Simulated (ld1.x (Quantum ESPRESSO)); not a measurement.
Logarithmic derivatives: Gd (Z = 64), PAW

- Element: gadolinium
- Generator: ld1.x (Quantum ESPRESSO) 7.5
- Type: PAW
- Functional: revPBE
- Relativity: fully relativistic
- Frozen core: [Kr] 4d10
- Valence charge: 18
- Reference configuration: 4f7 5s2 5p6 5d1.5 6s1.5 6p0
- Partial waves: 5s (bound): rcut 1.70, rcutus 1.90 bohr; 6s (bound): rcut 1.70, rcutus 1.90 bohr; 5p (bound): rcut 2.15, rcutus 2.60 bohr; 6p (bound, empty): rcut 2.15, rcutus 2.60 bohr; 5d (bound): rcut 2.85, rcutus 3.45 bohr; 5d channel at 1.95 Ry: rcut 2.85, rcutus 3.45 bohr; 4f (bound): rcut 0.75, rcutus 1.05 bohr; 4f channel at 0.9 Ry: rcut 0.75, rcutus 1.05 bohr
- Local potential: all-electron potential smoothed inside 1.55 bohr (lloc = -1)
- Core correction: Bessel-smoothed model core, default radius (core density twice the valence density)
- Augmentation charge: BG, radius 0.85 bohr

Open shells are filled in proportion to 2j + 1 (rel_dist='average').

The phase is arctan(r·u′/u) with u = r·R(r), unwrapped; energies in Ry, scanned from -6 to 5 Ry. A pole is an energy at which the radial function vanishes at the test radius. The pseudo phase is shifted by a multiple of π to meet the all-electron one at the reference energy, and phase errors are pseudo minus all-electron; the curves can meet again beyond the range given. Levels narrower than the energy grid can be missing from the lists of poles.

Question: For each channel, where are the poles, and over which energies does the pseudopotential scatter like the atom?

Answer:

```
channel  radius (bohr)  reference energy (Ry)  poles, all-electron      poles, pseudo  unbroken range about the reference energy with phases within 0.05 rad  phase error 1 Ry above the reference energy (rad)
      s           3.75                  -0.28          -3.59, 0.73  -3.59, 0.73, 3.40                                                              below 2.2                                             -0.001
   p1/2           3.75                  -0.10          -2.16, 1.42  -2.16, 1.26, 4.61                                                            -2.7 to 1.6                                             -0.022
   p3/2           3.75                  -0.08          -1.83, 1.62  -1.83, 1.45, 4.72                                                            -3.4 to 1.8                                             -0.019
   d3/2           3.75                  -0.16           0.10, 3.10         0.10, 3.04                                                              below 3.9                                             -0.007
   d5/2           3.75                  -0.14           0.14, 3.15         0.14, 3.09                                                              below 3.9                                             -0.006
   f5/2           3.75                  -0.61          -0.61, 2.07        -0.61, 2.07                                                        the whole range                                             +0.000
   f7/2           3.75                  -0.56          -0.55, 2.08        -0.55, 2.08                                                        the whole range                                             +0.000
```

The ghost test of this file was not conclusive.

Phases in the p1/2 channel:

```csv
E (Ry),all-electron,pseudo
-6.00,1.458,1.458
-5.74,1.455,1.456
-5.48,1.452,1.452
-5.22,1.449,1.449
-4.96,1.446,1.446
-4.70,1.442,1.442
-4.44,1.438,1.438
-4.18,1.433,1.434
-3.92,1.428,1.429
-3.66,1.422,1.423
-3.40,1.415,1.417
-3.14,1.408,1.411
-2.88,1.398,1.412
-2.62,1.384,1.375
-2.36,1.356,1.352
-2.10,-1.711,-1.713
-1.84,-1.770,-1.773
-1.58,-1.797,-1.799
-1.32,-1.826,-1.828
-1.06,-1.864,-1.867
-0.80,-1.921,-1.923
-0.54,-2.017,-2.018
-0.28,-2.213,-2.214
-0.02,-2.750,-2.750
0.24,-3.807,-3.820
0.50,-4.329,-4.346
0.76,-4.524,-4.544
1.02,-4.623,-4.647
1.28,-4.686,-4.718
1.54,-4.733,-4.779
1.80,-4.774,-4.847
2.06,-4.814,-4.947
2.32,-4.861,-5.164
2.58,-4.922,-6.048
2.84,-5.020,-7.290
3.10,-5.220,-7.585
3.36,-5.814,-7.693
3.62,-6.963,-7.752
3.88,-7.433,-7.789
4.14,-7.600,-7.817
4.40,-7.683,-7.839
4.66,-7.734,-7.858
4.92,-7.769,-7.875
```

Run time: the run behind this took 5.4 s (wall time) on one thread (processor not recorded).
